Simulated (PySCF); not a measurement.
# C₆ coefficients of unlike pairs at UHF

Calculated with PySCF 2.14 from the dipole response of each species, C₆(A,B) = (3/π) ∫ α_A(iu) α_B(iu) du, in atomic units, from isotropic polarisabilities. For ions this is the dispersion term alone; charge-induced terms of lower order in 1/R come first.

```csv
species,configuration,basis,relativity,α (bohr³),C₆ (like pair)
B,[He] 2s2 2p1 (2P),dyall-av3z (15s9p3d2f),none,22.18,105.9
Ra⁺,[Rn] 7s1 (2S),aug-cc-pVDZ-X2C (9s8p6d1f),spin-free X2C,143.0,1729
In⁺,[Kr] 4d10 5s2 (1S),aug-cc-pV5Z-PP with ECP28MDF (8s8p6d4f3g2h),core potential,29.53,207.8
Si³⁺,[Ne] 3s1 (2S),dyall-av3z (19s12p3d2f),spin-free X2C,7.825,15.22
```

Question: Estimate C₆ for Si³⁺ with Ra⁺.

Answer: The integral gives 147.5. The combination rule 2 C_A C_B / (C_A α_B/α_A + C_B α_A/α_B) gives 141.2 and the geometric mean 162.2.

No spin-orbit coupling is included.

The other pairs:

| pair | C₆ |
| --- | --- |
| Ra⁺, B | 396.7 |
| In⁺, Ra⁺ | 546.2 |
| Si³⁺, B | 40.09 |
| Si³⁺, In⁺ | 55.97 |
| In⁺, B | 147.4 |
